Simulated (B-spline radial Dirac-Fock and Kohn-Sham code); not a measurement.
Calculated with a radial atomic solver, using independent-particle radiative and Coulomb Auger rates from relativistic LDA hole-state orbitals, with Dirac-Fock energies. Free neutral atoms.

Question: Order these holes by natural width, smallest first.
A. Tb L3 (2p3/2)
B. Lr K (1s)
C. Pa K (1s)
D. Tb K (1s)
E. Ts L3 (2p3/2)

Answer: A (3.81 eV), E (17.3 eV), D (23.2 eV), C (89.0 eV), B (145 eV).
